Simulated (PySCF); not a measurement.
## NMR parameters of Pd(PH3)(CO)3

Pd(PH3)(CO)3, C3H3O3PPd.

Geometry:
| atom | x (Å) | y (Å) | z (Å) |
| --- | --- | --- | --- |
| Pd1 | -0.083 | -0.005 | -0.695 |
| P2 | 0.259 | -0.025 | 1.703 |
| H3 | 0.717 | 1.135 | 2.385 |
| H4 | 1.184 | -0.924 | 2.302 |
| H5 | -0.816 | -0.304 | 2.590 |
| C6 | 1.725 | 0.010 | -1.499 |
| O7 | 2.754 | 0.027 | -1.985 |
| C8 | -1.106 | 1.643 | -1.066 |
| O9 | -1.706 | 2.583 | -1.295 |
| C10 | -1.110 | -1.646 | -1.086 |
| O11 | -1.718 | -2.580 | -1.323 |

GIAO calculations in PySCF 2.14 on the PBE0-D3(BJ)/def2-SVP structure: isolated species, scalar relativity only through the core potential, equivalent atoms averaged; basis pcSseg-1 (def2-TZVP on Pd).

Problem. Give the isotropic shieldings (ppm) with PBE0, wB97X-D.

Solution. 
```tsv
atoms	environment	PBE0	wB97X-D
P2	phosphorus bonded to Pd, 3 H	541.9	539.7
O7/O9/O11	oxygen bonded to C	-86.4	-85.7
C6/C8/C10	carbon bonded to O, Pd	-19.2	-18.9
H3/H4/H5	hydrogen on a phosphorus bonded to Pd	28.12	28.33
HOMO–LUMO gap (eV)	–	5.77	9.23
```

Problem. And the chemical shifts, against references computed in the same way?

Solution. 
```json
{"atoms": "P2", "nucleus, reference": "³¹P, H3PO4", "PBE0": "-231.7", "wB97X-D": "-232.5"}
{"atoms": "O7/O9/O11", "nucleus, reference": "¹⁷O, H2O", "PBE0": "420.9", "wB97X-D": "418.9"}
{"atoms": "C6/C8/C10", "nucleus, reference": "¹³C, TMS", "PBE0": "203.6", "wB97X-D": "203.4"}
{"atoms": "H3/H4/H5", "nucleus, reference": "¹H, TMS", "PBE0": "3.14", "wB97X-D": "3.05"}
```

Problem. Which part of the shielding of P2 depends on the functional?

Solution. Diamagnetic: PBE0 966, wB97X-D 966 ppm; paramagnetic: PBE0 -424, wB97X-D -426 ppm. The diamagnetic part, set mainly by inner electrons, hardly moves; the paramagnetic part goes with low-lying magnetically allowed excitations and carries the spread.

Pd is described by an effective core potential, so it has no shielding of its own here; spin–orbit effects on the atoms bonded to it, which can be large, are absent, and the values of these neighbours are rough. Unscaled 17O shifts of doubly bonded oxygen tend to come out too high, by tens of ppm or more. Experimental scales use liquid or dissolved standards, which lie at an offset from isolated H2O (liquid H2O: subtract about 36 ppm) and H3PO4.

Wall time of the runs with 11 atoms in the input: wB97X-D/pcSseg-1 Pd:def2-TZVP NMR shielding, 83 s; PBE0/pcSseg-1 Pd:def2-TZVP NMR shielding, 95 s. They ran on one thread of Intel Xeon at 2.5 GHz. This isn't a like-for-like benchmark. The hosts were shared with other jobs, which can slow a run.
